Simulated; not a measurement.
Nudged elastic band run: CH₆BFO

Input:

```yaml
crystal:
  periodic: [false, false, false]
  atoms:
    - { symbol: B, position_ang: [0.075321, -0.007305, 0.145273] }
    - { symbol: F, position_ang: [0.138674, -0.663345, 1.35664] }
    - { symbol: C, position_ang: [1.395481, -0.012908, -0.734199] }
    - { symbol: H, position_ang: [1.531042, -1.007854, -1.176832] }
    - { symbol: H, position_ang: [1.351352, 0.699821, -1.565829] }
    - { symbol: H, position_ang: [2.306915, 0.190631, -0.152647] }
    - { symbol: H, position_ang: [-1.007031, -0.055509, -0.391806] }
    - { symbol: O, position_ang: [0.009652, 1.678131, 0.734907] }
    - { symbol: H, position_ang: [0.881456, 1.842438, 1.129381] }
    - { symbol: H, position_ang: [-0.607862, 1.6324, 1.482714] }
basis:
  gaussian: { orbitals: "6-31G*" }
hamiltonian:
  xc: pbe0
  dispersion: d4
neb:
  order_check: false
  images: 5
  f_tol: 0.2
  max_iterations: 60
  final_atoms:
    - { symbol: B, position_ang: [0.15676354, 0.61999277, -0.2900385] }
    - { symbol: F, position_ang: [-0.65195548, -0.39118048, 2.34337407] }
    - { symbol: C, position_ang: [1.49285485, 0.11304841, -0.92480315] }
    - { symbol: H, position_ang: [1.58070032, -0.96944782, -0.75939469] }
    - { symbol: H, position_ang: [1.47573614, 0.24350208, -2.01442642] }
    - { symbol: H, position_ang: [2.40274442, 0.58734795, -0.5365505] }
    - { symbol: H, position_ang: [-0.92049503, 0.23963467, -0.64794226] }
    - { symbol: O, position_ang: [0.11919677, 1.5518616, 0.71782876] }
    - { symbol: H, position_ang: [1.00767112, 1.8348934, 0.97772059] }
    - { symbol: H, position_ang: [-0.58821665, 0.46684743, 1.96183411] }
  initial_path:
    images:
      - { positions_ang: [[0.075321, -0.007305, 0.145273], [0.138674, -0.663345, 1.35664], [1.395481, -0.012908, -0.734199], [1.531042, -1.007854, -1.176832], [1.351352, 0.699821, -1.565829], [2.306915, 0.190631, -0.152647], [-1.007031, -0.055509, -0.391806], [0.009652, 1.678131, 0.734907], [0.881456, 1.842438, 1.129381], [-0.607862, 1.6324, 1.482714]] }
      - { positions_ang: [[0.04484868, 0.00437543, 0.09093909], [0.08012371, -0.44668742, 1.45497155], [1.38972834, -0.01195381, -0.75664054], [1.57621521, -1.02673928, -1.11593746], [1.32589822, 0.64224228, -1.63300622], [2.25856671, 0.28739991, -0.16429975], [-1.01742118, -0.00863011, -0.46931305], [0.04658347, 1.66222043, 0.67755494], [0.75708401, 1.7680236, 1.25138085], [-0.38662717, 1.42624898, 1.49195259]] }
      - { positions_ang: [[0.01437636, 0.01605585, 0.03660519], [0.02157342, -0.23002983, 1.5533031], [1.38397568, -0.01099962, -0.77908209], [1.62138842, -1.04562456, -1.05504292], [1.30044444, 0.58466356, -1.70018344], [2.21021842, 0.38416881, -0.1759525], [-1.02781136, 0.03824877, -0.5468201], [0.08351493, 1.64630987, 0.62020289], [0.63271201, 1.69360919, 1.3733807], [-0.16539233, 1.22009796, 1.50119118]] }
      - { positions_ang: [[-0.01609596, 0.02773628, -0.01772872], [-0.03697686, -0.01337225, 1.65163465], [1.37822303, -0.01004543, -0.80152363], [1.66656163, -1.06450984, -0.99414838], [1.27499067, 0.52708485, -1.76736065], [2.16187013, 0.48093772, -0.18760526], [-1.03820154, 0.08512766, -0.62432716], [0.1204464, 1.6303993, 0.56285083], [0.50834002, 1.61919479, 1.49538055], [0.0558425, 1.01394694, 1.51042976]] }
      - { positions_ang: [[0.04152387, 0.22515511, -0.10849865], [-0.24196973, -0.13930833, 1.88221446], [1.41643363, 0.03098585, -0.8426168], [1.63794119, -1.0328225, -0.91589715], [1.34190582, 0.43255726, -1.84971591], [2.24216156, 0.51640779, -0.30392034], [-0.99896604, 0.13663, -0.63219886], [0.12002985, 1.60422007, 0.61451014], [0.67478372, 1.69109432, 1.32282723], [-0.15884388, 0.83158044, 1.66089788]] }
      - { positions_ang: [[0.09914371, 0.42257394, -0.19926857], [-0.44696261, -0.26524441, 2.11279426], [1.45464424, 0.07201713, -0.88370998], [1.60932076, -1.00113516, -0.83764592], [1.40882098, 0.33802967, -1.93207116], [2.32245299, 0.55187787, -0.42023542], [-0.95973053, 0.18813233, -0.64007056], [0.11961331, 1.57804083, 0.66616945], [0.84122742, 1.76299386, 1.15027391], [-0.37353027, 0.64921393, 1.81136599]] }
      - { positions_ang: [[0.15676354, 0.61999277, -0.2900385], [-0.65195548, -0.39118048, 2.34337407], [1.49285485, 0.11304841, -0.92480315], [1.58070032, -0.96944782, -0.75939469], [1.47573614, 0.24350208, -2.01442642], [2.40274442, 0.58734795, -0.5365505], [-0.92049503, 0.23963467, -0.64794226], [0.11919677, 1.5518616, 0.71782876], [1.00767112, 1.8348934, 0.97772059], [-0.58821665, 0.46684743, 1.96183411]] }
```

Command:

```bash
$ dft run input.yaml --threads 1 --pin off --max-ram 2048MiB --backend cpu --events-out ev --progress --plain --runs-dir out
```

Output, in part (warnings, iteration lines, the closing report on the highest movable image, with atoms numbered from 0):

```
NEB end point (image 0): max|allowed force component| = 1.713e-2 eV/Å (the criterion of neb.relax_end_points is 4.000e-2)
NEB end point (image 6): max|allowed force component| = 1.069e-2 eV/Å (the criterion of neb.relax_end_points is 4.000e-2)
NEB iter   1: max|band force component| = 7.868e0 eV/Å  barrier→ = 5.7303 eV  barrier← = 5.3399 eV  Δτ_max = 0.1972 Å  (168 SCF iters)
NEB iter   2: max|band force component| = 3.266e0 eV/Å  barrier→ = 2.9114 eV  barrier← = 2.5210 eV  Δτ_max = 0.2000 Å  (139 SCF iters)
NEB iter   3: max|band force component| = 2.025e0 eV/Å  barrier→ = 1.8308 eV  barrier← = 1.4405 eV  Δτ_max = 0.1944 Å  (134 SCF iters)
NEB iter   4: max|band force component| = 1.507e0 eV/Å  barrier→ = 1.0653 eV  barrier← = 0.6749 eV  Δτ_max = 0.1527 Å  (134 SCF iters)
NEB iter   5: max|band force component| = 9.142e-1 eV/Å  barrier→ = 0.9168 eV  barrier← = 0.5265 eV  Δτ_max = 0.1948 Å  (132 SCF iters)
NEB iter   6: max|band force component| = 7.373e-1 eV/Å  barrier→ = 0.8388 eV  barrier← = 0.4485 eV  Δτ_max = 0.1845 Å  (129 SCF iters)
NEB iter   7: max|band force component| = 1.287e0 eV/Å  barrier→ = 0.8055 eV  barrier← = 0.4151 eV  Δτ_max = 0.0473 Å  (126 SCF iters)
NEB iter   8: max|band force component| = 5.590e-1 eV/Å  barrier→ = 0.7496 eV  barrier← = 0.3593 eV  CI = image 3  Δτ_max = 0.0929 Å  (124 SCF iters)
NEB iter   9: max|band force component| = 5.070e-1 eV/Å  barrier→ = 0.8220 eV  barrier← = 0.4317 eV  CI = image 3  Δτ_max = 0.0539 Å  (122 SCF iters)
NEB iter  10: max|band force component| = 1.836e-1 eV/Å  barrier→ = 0.8107 eV  barrier← = 0.4204 eV  CI = image 3  Δτ_max = 0.0000 Å  (240 SCF iters)
Total energy: -6568.49034413 eV, -241.3875678639 hartree
Atom 0 at     0.009820     0.337743     0.006309 Å, force    -0.168425     0.125067    -0.138848 eV/Å
Atom 1 at    -0.047648    -0.401369     1.546729 Å, force     0.082476     0.091408    -0.072206 eV/Å
Atom 2 at     1.378883     0.034686    -0.703179 Å, force     0.051787    -0.095075     0.046016 eV/Å
Atom 3 at     1.474290    -1.028836    -0.948101 Å, force     0.017408     0.005921    -0.006210 eV/Å
Atom 4 at     1.439496     0.580712    -1.654466 Å, force    -0.028534     0.001217     0.034541 eV/Å
Atom 5 at     2.255365     0.313429    -0.102990 Å, force     0.034726    -0.006713     0.006061 eV/Å
Atom 6 at    -1.039393     0.069807    -0.499634 Å, force    -0.013437    -0.114866     0.031431 eV/Å
Atom 7 at    -0.084087     1.636420     0.751459 Å, force    -0.066261    -0.030069     0.111333 eV/Å
Atom 8 at     0.778490     2.067262     0.770524 Å, force     0.185526     0.133548    -0.022984 eV/Å
Atom 9 at    -0.090215     0.686645     1.660952 Å, force    -0.095264    -0.110437     0.010867 eV/Å
Dipole moment:     0.370415     0.300684     0.112083 e Å
```

It converged. The threshold of 0.2 eV/Å is loose, so the images may lie well off the minimum-energy path. The order of the point at the top wasn't checked. The orbitals stay closed-shell, which can raise the energy where a bond breaks towards radicals; this wasn't checked here.

Final band (atoms are numbered from 1 in the order of the input):

```json
{"image": "0", "path coordinate (Å)": "0.00", "energy (eV)": "0.00", "B1–F2 (Å)": "1.38", "O8–H10 (Å)": "0.97", "F2–H10 (Å)": "2.42"}
{"image": "1", "path coordinate (Å)": "0.55", "energy (eV)": "0.01", "B1–F2 (Å)": "1.38", "O8–H10 (Å)": "0.97", "F2–H10 (Å)": "2.19"}
{"image": "2", "path coordinate (Å)": "1.09", "energy (eV)": "0.16", "B1–F2 (Å)": "1.43", "O8–H10 (Å)": "0.99", "F2–H10 (Å)": "1.69"}
{"image": "3", "path coordinate (Å)": "1.64", "energy (eV)": "0.81", "B1–F2 (Å)": "1.71", "O8–H10 (Å)": "1.32", "F2–H10 (Å)": "1.09"}
{"image": "4", "path coordinate (Å)": "2.26", "energy (eV)": "0.46", "B1–F2 (Å)": "2.34", "O8–H10 (Å)": "1.77", "F2–H10 (Å)": "0.95"}
{"image": "5", "path coordinate (Å)": "2.88", "energy (eV)": "0.40", "B1–F2 (Å)": "2.74", "O8–H10 (Å)": "1.83", "F2–H10 (Å)": "0.94"}
{"image": "6", "path coordinate (Å)": "3.50", "energy (eV)": "0.39", "B1–F2 (Å)": "2.93", "O8–H10 (Å)": "1.80", "F2–H10 (Å)": "0.94"}
```

Run time: 2.3 min on 1 thread of Arm Neoverse V1 (shared host), peak memory 0.14 GiB.
